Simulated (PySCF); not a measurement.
Several molecules and their computed UV-vis stick spectra, shuffled. Theory: TDDFT PBE0/def2-SVPD, vertical, gas phase, core orbitals frozen in the response (PySCF). Geometries: GFN2-xTB; one conformer of each isolated species. Triplets are in the Tamm–Dancoff approximation.

A. `CC(=O)c1cccnc1`
B. `C=CP(C)CCC`
C. `CC(=O)c1ccncc1`
D. `[H]/P=C(\CC)C(C)C`

Lowest singlet levels (six at most, fewer where fewer were computed) with oscillator strengths:

1. 332 nm (f 0.000); 286 nm (f 0.000); 254 nm (f 0.003); 237 nm (f 0.095); 222 nm (f 0.000); 221 nm (f 0.176); T1 3.26 eV
2. 245 nm (f 0.006); 193 nm (f 0.050); 185 nm (f 0.041); 184 nm (f 0.068); 177 nm (f 0.224); 174 nm (f 0.096); T1 4.38 eV
3. 260 nm (f 0.009); 242 nm (f 0.247); 204 nm (f 0.000); 198 nm (f 0.024); 190 nm (f 0.003); 184 nm (f 0.017); T1 2.66 eV
4. 340 nm (f 0.000); 301 nm (f 0.002); 257 nm (f 0.045); 241 nm (f 0.000); 216 nm (f 0.182); 209 nm (f 0.000); T1 3.15 eV

Task: Match each spectrum to its molecule.

Result: 1 = A, 2 = B, 3 = D, 4 = C.
- A: S1 at 3.73 eV, HOMO→LUMO (85%), HOMO-1→LUMO (11%); Löwdin shares by element: HOMO oxygen 35%, nitrogen 28%, carbon 14% or more (atoms not listed hold the other 22%); LUMO carbon 45% or more, oxygen 17% (atoms not listed hold the other 38%); HOMO -7.50 and LUMO -2.03 eV; point group Cs, 3 of its 6 listed states under f = 0.0005.
- B: S1 at 5.05 eV, HOMO→LUMO (99%); Löwdin shares by element: HOMO phosphorus 60%, carbon 30% or more; LUMO carbon 67% or more, phosphorus 6%, hydrogen 6% or more (atoms not listed hold the other 22%); HOMO -6.61 and LUMO -0.20 eV.
- C: S1 at 3.65 eV, HOMO→LUMO (65%), HOMO-1→LUMO (31%); Löwdin shares by element: HOMO nitrogen 34%, oxygen 22%, carbon 15% or more (atoms not listed hold the other 29%); LUMO carbon 32% or more, oxygen 18%, nitrogen 13% (atoms not listed hold the other 36%); HOMO -7.61 and LUMO -2.25 eV; point group Cs, 3 of its 6 listed states under f = 0.0005.
- D: S1 at 4.78 eV, HOMO-1→LUMO (96%); Löwdin shares by element: HOMO carbon 43% or more, phosphorus 40% (atoms not listed hold the other 17%); LUMO phosphorus 40%, carbon 35% or more, hydrogen 6% or more (atoms not listed hold the other 18%); HOMO -6.80 and LUMO -1.33 eV.
A and C have S1 within 0.08 eV of each other; their strongest listed levels stand at 5.62 eV (f 0.176) and 5.75 eV (f 0.182).

Cost: 4 timed runs behind this (TDDFT PBE0/def2-SVPD; inputs of 16 to 20 atoms) took 36 s to 2.3 min of wall time each, on one thread of Arm Neoverse V1 (where recorded). Some hosts were shared with other jobs.
